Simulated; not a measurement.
Am LXXV, 21 electrons, occupied as [Ar] 3d3.

Calculated with a radial shooting solver on a logarithmic mesh with Libxc functionals: scalar-relativistic Kohn-Sham, LB94 model potential, spin-polarised, spherical densities, finite nucleus; open shells are filled with parallel spins first (spin-orbit coupling, left out, can overturn this in heavy ions); Fermi nuclear charge, rms radius 5.9048 fm.

Energy parts (Ry):
| part | energy |
|---|---|
| kinetic | 59348.2701 |
| electron-nucleus | -111835.1262 |
| Hartree | 5010.3801 |
(The LB94 potential has no energy functional, so no total or exchange-correlation energy is given.)

Orbitals (lengths in bohr, moments of r in powers of bohr; r(max) is where P^2 peaks; r(90%) holds 90 % of the orbital's charge):
| orbital | occ. | eigenvalue (Ry) | <1/r> | <r^4> | r(90%) | r(max) |
|---|---|---|---|---|---|---|
| 1s up | 1 | -9695.383 | 130.1 | 1.638e-07 | 0.0241 | 0.007655 |
| 1s down | 1 | -9695.430 | 130.1 | 1.639e-07 | 0.0241 | 0.007655 |
| 2s up | 1 | -2192.956 | 30.87 | 0.00002145 | 0.0847 | 0.04580 |
| 2s down | 1 | -2192.968 | 30.88 | 0.00002140 | 0.0847 | 0.04580 |
| 2p up | 3 | -1881.882 | 25.35 | 0.00001990 | 0.0831 | 0.03945 |
| 2p down | 3 | -1881.897 | 25.36 | 0.00001985 | 0.0831 | 0.03944 |
| 3s up | 1 | -843.4189 | 11.89 | 0.0006416 | 0.197 | 0.1268 |
| 3s down | 1 | -841.4361 | 11.88 | 0.0006437 | 0.197 | 0.1269 |
| 3p up | 3 | -755.2847 | 10.36 | 0.0007350 | 0.205 | 0.1291 |
| 3p down | 3 | -753.3720 | 10.35 | 0.0007380 | 0.205 | 0.1291 |
| 3d up | 3 | -692.7222 | 9.593 | 0.0005151 | 0.188 | 0.1039 |
| 3d down | 0 | -690.8635 | 9.596 | 0.0005165 | 0.189 | 0.1037 |

The highest occupied level is 3d up at -9425.0 eV. The density falls to 0.001 e/bohr^3 at r = 0.46 bohr. The electron density at the nucleus is 8.71e+06 e/bohr^3 (large components only). The spin density at the nucleus is 4.4 e/bohr^3 (1s 44.7, 2s -379.6, 3s 339.4). For comparison, the ionisation energy in NIST's Atomic Spectra Database is 9560 eV (theoretical). In exact Kohn-Sham theory the highest level is minus the ionisation energy; the functional's error, spin-orbit coupling or QED terms that a run lacks, the filling of open shells and the uncertainty of a tabulated value can all part the two.

Timing: the run behind this took 0.17 s (wall time) on one thread (processor not recorded).
